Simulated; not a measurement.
Ideal-gas functions of CH$_{4}$F$_{2}$NSi, SMILES `[CH2][Si](N)(F)F` radical at 800 K and 1 bar, from a frequency run at PBE0-D4/def2-TZVP.

Molar mass 96.13 g/mol, point group C1 (symmetry number 1), electronic degeneracy 2, moments of inertia 126.463, 131.949, 142.311 u Å². Harmonic wavenumbers (cm⁻¹, unscaled): 116, 158, 217, 267, 309, 347, 352, 375, 618, 724, 745, 794, 899, 949, 966, 1396, 1579, 3157, 3253, 3619, 3715.

Use S(trans) = R[1.5 ln M + 2.5 ln T − 1.1517]; rotational temperatures θ = 24.2544 K / I; S(rot) = R[ln(√π/σ · √(T³/θAθBθC)) + 1.5]; for each mode x = 1.438777 ν̃/T, S = R[x/(eˣ − 1) − ln(1 − e⁻ˣ)] and H = RT x/(eˣ − 1); 1 cm⁻¹ = 0.0119627 kJ/mol; R = 8.31446 J/(mol·K).

Task: By hand: the entropy, in J/(mol·K).

Result: Translation 186.3. Rotation: θ = 0.1918, 0.1838, 0.1704 K, giving 121.9. Vibration, mode by mode: 21.36, 18.80, 16.19, 14.49, 13.31, 12.37, 12.25, 11.75, 7.85, 6.68, 6.48, 6.02, 5.17, 4.81, 4.69, 2.55, 1.97, 0.19, 0.16, 0.09, 0.08, in all 167.3. Electronic 5.8. Sum 481.3 J/(mol·K).

Task: By hand: H − E and G − E in kJ/mol, counted from the electronic energy.

Result: Zero-point energy ½ × 24555 × 0.0119627 = 146.9; thermal vibration 65.2; translation, rotation and pV give 4 RT = 26.6. H − E = 238.7 kJ/mol, and G − E = 238.7 − 800 × 481.3/1000 = -146.3 kJ/mol.

Vibration gives 35 % of the entropy, 21.4 J/(mol·K) of it from the mode under 150 cm⁻¹: soft modes count most, and the harmonic formula is weakest for them. The sum counts one conformer and one mirror image; others add a mixing term.

Wall times of runs on this molecule (9 atoms): PBE0-D4/def2-TZVP relaxation, 25 s; PBE0-D4/def2-TZVP vibrational analysis, 77 s. They ran on 4 threads (processor not recorded). The program was a development build.
